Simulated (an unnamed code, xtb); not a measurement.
System: H2BO2 (charge 0, doublet). SMILES: O[B]O

Atoms: B1, O2, O3, H4, H5. Bonds: B1-O2, B1-O3, O2-H4, O3-H5.

Optimised bond lengths (Å) and angles (degrees) of the planar C2v conformer with both O–H bonds syn to the other oxygen (H–O–B–O dihedrals of zero; other conformers are not compared here), at several levels: GFN1-xTB with xtb; HF/def2-TZVP with the unnamed code; B3LYP-D3(BJ)/def2-TZVP with the unnamed code; PBE0/def2-TZVP with the unnamed code; wB97X-V/def2-TZVP with the unnamed code.

```json
[
 {"coordinate": "B1-O2", "GFN1-xTB": "1.370", "HF/def2-TZVP": "1.344", "B3LYP-D3(BJ)/def2-TZVP": "1.348", "PBE0/def2-TZVP": "1.346", "wB97X-V/def2-TZVP": "1.354"},
 {"coordinate": "O2-H4", "GFN1-xTB": "0.964", "HF/def2-TZVP": "0.945", "B3LYP-D3(BJ)/def2-TZVP": "0.971", "PBE0/def2-TZVP": "0.967", "wB97X-V/def2-TZVP": "0.967"},
 {"coordinate": "O2-B1-O3", "GFN1-xTB": "121.7", "HF/def2-TZVP": "127.2", "B3LYP-D3(BJ)/def2-TZVP": "129.9", "PBE0/def2-TZVP": "129.4", "wB97X-V/def2-TZVP": "128.6"},
 {"coordinate": "B1-O2-H4", "GFN1-xTB": "119.0", "HF/def2-TZVP": "117.6", "B3LYP-D3(BJ)/def2-TZVP": "117.0", "PBE0/def2-TZVP": "116.4", "wB97X-V/def2-TZVP": "116.2"}
]
```
